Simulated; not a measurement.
The numbers below are computed, except where a source is named.
U+, configuration [Hg] 5f3 6p5 6d1 7s2 (not the ground configuration). Code: a radial shooting solver on a logarithmic mesh with Libxc functionals. Model: Dirac Kohn-Sham, BLYP, spin-unpolarised, spherical densities, point nucleus; open shells are shared between the two j in proportion to 2j + 1.

Normalised radial functions P(r) = r R(r) (large component), r in bohr:

r	5f7/2
0.001028	0.0000
0.001404	0.0000
0.001934	0.0000
0.002642	0.0000
0.003638	0.0000
0.00497	0.0000
0.006845	0.0000
0.009351	0.0001
0.01288	0.0003
0.01759	0.0008
0.02423	0.0024
0.0331	0.0069
0.04522	0.0185
0.06227	0.0468
0.08507	0.1041
0.1172	0.2055
0.16	0.3337
0.2204	0.4271
0.3011	0.3692
0.4147	0.0812
0.5665	-0.3535
0.7801	-0.7445
1.066	-0.8847
1.468	-0.7706
2.005	-0.5286
2.739	-0.2898
3.772	-0.1216
5.154	-0.0378
7.097	-0.0072
9.696	-0.0007

5f7/2: eigenvalue -12.051 eV, 1 radial node at r = 0.442 bohr, <r> = 1.44 bohr, 90 % of the charge inside 2.33 bohr.

Cost: the run behind this needed 0.26 s of wall time on one thread (processor not recorded).
